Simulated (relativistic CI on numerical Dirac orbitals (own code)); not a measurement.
# Level scheme of Pu⁸⁴⁺

Method of calculation: Dirac-Coulomb-Breit CI, orbitals from a KLI potential per configuration, model QED, unscaled Slater integrals (own radial code, finite nucleus).

Configuration list (outside the closed core 1s2): 2s2 2p6, 2s2 2p5 3s, 2s2 2p5 3p, 2s2 2p5 3d, 2s 2p6 3s, 2s 2p6 3p, 2s 2p6 3d, 2s2 2p5 4s, 2s2 2p5 4p, 2s2 2p5 4d, 2s2 2p5 4f, 2s2 2p4 3s2, 2s2 2p4 3s 3p, 2s2 2p4 3s 3d, 2s2 2p4 3p2, 2s 2p6 4s. Levels of other configurations are missing.

```tsv
No.	Configuration	Term	J	E (eV)	%	Landé g	jj configuration (%)
1	2s2 2p6	1S	0	0.0	100		closed (100)
2	2s2 2p5 3s	3P°	2	13393.6	100	1.448	2p3/2^3 3s (100)
3	2s2 2p5 3s	1P°	1	13406.0	66	1.103	2p3/2^3 3s (100)
4	2s2 2p5 3p	3P	1	13616.6	50	1.444	2p3/2^3 3p1/2 (100)
5	2s2 2p5 3p	3D	2	13616.7	50	1.114	2p3/2^3 3p1/2 (100)
6	2s2 2p5 3p	3D	3	14833.3	100	1.292	2p3/2^3 3p3/2 (100)
7	2s2 2p5 3p	1P	1	14834.7	56	1.286	2p3/2^3 3p3/2 (100)
8	2s2 2p5 3p	3P	2	14852.5	67	1.292	2p3/2^3 3p3/2 (100)
9	2s2 2p5 3p	1S	0	14934.2	65		2p3/2^3 3p3/2 (100)
10	2s2 2p5 3d	3P°	0	15050.8	100		2p3/2^3 3d3/2 (100)
11	2s2 2p5 3d	3F°	3	15060.3	54	1.025	2p3/2^3 3d3/2 (100)
12	2s2 2p5 3d	3P°	1	15063.5	60	1.075	2p3/2^3 3d3/2 (99)
13	2s2 2p5 3d	3D°	2	15074.0	54	1.030	2p3/2^3 3d3/2 (100)
14	2s2 2p5 3d	3F°	4	15316.3	100	1.214	2p3/2^3 3d5/2 (100)
15	2s2 2p5 3d	1D°	2	15327.4	47	1.181	2p3/2^3 3d5/2 (100)
16	2s2 2p5 3d	3D°	3	15340.6	71	1.205	2p3/2^3 3d5/2 (100)
17	2s2 2p5 3d	1P°	1	15377.1	62	1.055	2p3/2^3 3d5/2 (99)
18	2s2 2p5 3s	3P°	0	17743.6	100		2p1/2 2p3/2^4 3s (100)
19	2s2 2p5 3s	3P°	1	17746.7	66	1.272	2p1/2 2p3/2^4 3s (100)
20	2s2 2p5 3p	3D	1	17954.9	74	0.605	2p1/2 2p3/2^4 3p1/2 (100)
21	2s2 2p5 3p	3P	0	18031.6	65		2p1/2 2p3/2^4 3p1/2 (100)
22	2s 2p6 3s	3S	1	18461.4	100	1.940	2s 3s (100)
23	2s 2p6 3s	1S	0	18516.8	100		2s 3s (100)
24	2s 2p6 3p	3P°	1	18687.1	67	1.274	2s 3p1/2 (100)
25	2s 2p6 3p	3P°	0	18689.6	100		2s 3p1/2 (100)
26	2s2 2p5 3p	3D	2	19188.9	50	1.126	2p1/2 2p3/2^4 3p3/2 (100)
27	2s2 2p5 3p	3P	1	19190.4	50	1.491	2p1/2 2p3/2^4 3p3/2 (100)
28	2s2 2p5 4s	3P°	2	19406.5	97	1.434	2p3/2^3 4s (97)
29	2s2 2p5 4s	1P°	1	19410.4	65	1.091	2p3/2^3 4s (97)
30	2s2 2p5 3d	3F°	2	19412.0	73	0.744	2p1/2 2p3/2^4 3d3/2 (98)
31	2s2 2p5 3d	3D°	1	19439.6	48	0.832	2p1/2 2p3/2^4 3d3/2 (97)
32	2s2 2p5 4p	3D	2	19497.5	50	1.118	2p3/2^3 4p1/2 (100)
33	2s2 2p5 4p	3P	1	19497.9	50	1.438	2p3/2^3 4p1/2 (100)
34	2s2 2p5 3d	3P°	2	19677.8	47	1.277	2p1/2 2p3/2^4 3d5/2 (100)
35	2s2 2p5 3d	3F°	3	19681.1	44	1.078	2p1/2 2p3/2^4 3d5/2 (100)
36	2s 2p6 3p	3P°	2	19911.5	99	1.460	2s 3p3/2 (99)
37	2s 2p6 3p	1P°	1	19919.8	67	1.156	2s 3p3/2 (100)
38	2s2 2p5 4p	3D	3	19996.9	100	1.298	2p3/2^3 4p3/2 (100)
39	2s2 2p5 4p	1P	1	19997.8	56	1.291	2p3/2^3 4p3/2 (100)
40	2s2 2p5 4p	3P	2	20004.2	67	1.298	2p3/2^3 4p3/2 (100)
41	2s2 2p5 4p	1S	0	20032.0	66		2p3/2^3 4p3/2 (100)
42	2s2 2p5 4d	3P°	0	20079.7	100		2p3/2^3 4d3/2 (100)
43	2s2 2p5 4d	3F°	3	20082.8	53	1.031	2p3/2^3 4d3/2 (100)
44	2s2 2p5 4d	3P°	1	20084.2	59	1.072	2p3/2^3 4d3/2 (99)
45	2s2 2p5 4d	3D°	2	20087.8	54	1.035	2p3/2^3 4d3/2 (100)
```

Energies count from the lowest computed level; ° marks odd parity. Filled j subshells are mostly left out of the jj labels.

The mean weight of the leading LS term, summed over parents, in these 45 levels is 70 %, and that of the leading jj configuration (from the same eigenvectors) 100 %, so the LS labels are nominal.

At this charge energies of transitions that change n are usually good to better than 1 %, and those within a shell (Δn = 0) to a few per cent.

LS names give the leading component of a level, which can be under half, so a name can repeat, a term be missing and a line seem to break the LS rules.

The calculation behind this took 1.3 s of wall time on one thread (processor not recorded).
